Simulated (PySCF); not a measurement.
# Cm⁵⁴⁺ (curium, charge +54) across methods

[Kr] 4d6, high-spin 5D determinant. All numbers are calculated (PySCF 2.14, the spin-free X2C one-electron Hamiltonian (Gaussian nucleus), in an even-tempered Gaussian basis (18 s from 7.7 bohr⁻², ratio 2.5; 14 p from 10 bohr⁻², ratio 2.5; 8 d from 10 bohr⁻², ratio 2.5; 4 f from 45 bohr⁻², ratio 2.7; 3 g from 67 bohr⁻², ratio 2.7)).

```tsv
method	E (hartree)	mean ε 4p β (eV)	mean ε 4d α (eV)	mean ε 4d β (eV)	Σ⟨r²⟩ (bohr²)	⟨S²⟩
PBE	-29069.65	-3665.1	-3283.6	-3269.0	1.767	6.000
LDA	-29050.97	-3664.7	-3282.8	-3268.0	1.768	6.000
r2SCAN	-29068.78	-3669.1	-3287.1	-3270.0	1.768	6.000
PBE0	-29068.77	-3676.5	-3294.4	-3278.5	1.768	6.000
```

Q: Estimate the same row for UHF.

A: E (hartree) = -29063.60423; mean ε 4p β (eV) = -3708.2; mean ε 4d α (eV) = -3324.7; mean ε 4d β (eV) = -3304.7; Σ⟨r²⟩ (bohr²) = 1.769; ⟨S²⟩ = 6.000.

Spin-orbit coupling is strong in this species (close to jj coupling), so the high-spin LS determinant is a model state, not a physical level.
